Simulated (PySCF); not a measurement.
palladium atom (Pd), singlet (core potentials on Pd).

Here is a job for PySCF.
```python
from pyscf import gto, scf, dft, solvent

mol = gto.Mole()
mol.atom = '''
    Pd    0.00000000    0.00000000    0.00000000
'''
mol.basis = 'def2-svpd'
mol.ecp = {'Pd': 'def2-svpd'}
mol.verbose = 4
mol.build()

mf = dft.RKS(mol)
mf.xc = 'b3lyp'
mf = mf.PCM()
mf.with_solvent.method = 'IEF-PCM'
mf.with_solvent.eps = 7.4257
mf.kernel()
mf.analyze()
```

Estimate the HOMO energy that B3LYP/def2-SVPD, IEF-PCM(tetrahydrofuran) (PySCF) returns for this input.

-4.74 eV

What total energy does B3LYP/def2-SVPD, IEF-PCM(tetrahydrofuran) give?

-255.767073 Ry
